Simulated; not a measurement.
Reactions of `OC(F)[SiH](O)F`.

Isolated molecules relaxed with PBE0-D4/def2-TZVP; ΔE leaves out vibrations. CCSD(T)/CBS adds triple-zeta CCSD(T) − MP2 to the extrapolated MP2 energy (def2 sets, frozen cores). This one scheme is used for every species. Functionals use def2-TZVPP. For Se outer-core shells are correlated without core-valence functions, which leaves a few kJ/mol of doubt a bond. Scalar relativity is left out up to krypton. One conformer a species, not always the lowest.

```tsv
reaction	B2PLYP (kJ/mol)	ωB97X-V (kJ/mol)
`O[C@@H](F)[Si@H](O)F` + H₂O → `O[SiH](O)F` + `OCF`	-152	-144
`O[C@@H](F)[Si@H](O)F` + `C[SeH]` → `C[Se]C(O)F` + `O[SiH2]F`	20	22
`O[C@@H](F)[Si@H](O)F` + `O[SiH2]F` → `O[SiH](F)O[SiH2]F` + `OCF`	-165	-158
`O[C@@H](F)[Si@H](O)F` + `CN([SiH3])[SiH2]Cl` → `CN([SiH2]Cl)[SiH](O)F` + `OC(F)[SiH3]`	-15	-17
`O[C@@H](F)[Si@H](O)F` + `C[SiH](N)O` → `C[Si@H](O)N[Si@@H](O)F` + `OCF`	-116	-115
`O[C@@H](F)[Si@H](O)F` + `N[SiH3]` → `O[SiH](F)N[SiH3]` + `OCF`	-110	-106
```

(1) Give the CCSD(T)/CBS values in the same order. (Estimate.)

Largest T1 diagnostic: 0.012, for `O[C@@H](F)[Si@H](O)F`.

## Answers

(1) Computed: -145, 19, -164, -18, -119, -112 kJ/mol.

Wall times of runs on species here: PBE0-D4/def2-TZVP vibrational analysis (11 runs), 0.8 s to 2.5 min each. They ran on 2 to 4 threads of various AMD EPYC and Arm Neoverse processors (where recorded). Some shared hosts; development build.
